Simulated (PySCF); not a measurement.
Al2Cl4F2, singlet, geometry from GFN2-xTB (such geometries of metal compounds can be far from the true shape); DF-HF/6-31G run with PySCF.

PySCF was given this input:
```python
from pyscf import gto, scf

mol = gto.M(
    atom='''
Al    1.46419259   -0.01042958    0.00597718
Al   -1.46419259    0.01042958   -0.00597718
F     0.00824385    1.15836067    0.00177834
Cl    2.17412559   -0.01837223    1.88856022
Cl    2.18951229   -0.01271037   -1.87074682
F    -0.00824385   -1.15836067   -0.00177834
Cl   -2.18951229    0.01271037    1.87074682
Cl   -2.17412559    0.01837223   -1.88856022
''',
    basis='6-31g',
    verbose=4,
    symmetry=True,
    symmetry_subgroup='D2',
)

mf = scf.RHF(mol)
mf = mf.density_fit(auxbasis='def2-universal-jkfit')
mf.kernel()
mf.analyze()
```

The log (banner, timings and long lists left out):

```
Traceback (most recent call last):
  File "input.py", line 3, in <module>
  File "site-packages/pyscf/gto/mole.py", line 119, in M
  File "site-packages/pyscf/gto/mole.py", line 2621, in build
  File "site-packages/pyscf/gto/mole.py", line 2703, in _build_symmetry
  File "site-packages/pyscf/symm/geom.py", line 441, in as_subgroup
pyscf.lib.exceptions.PointGroupSymmetryError: D2 not in Ablien subgroup of D2h
```

The program refused the input.
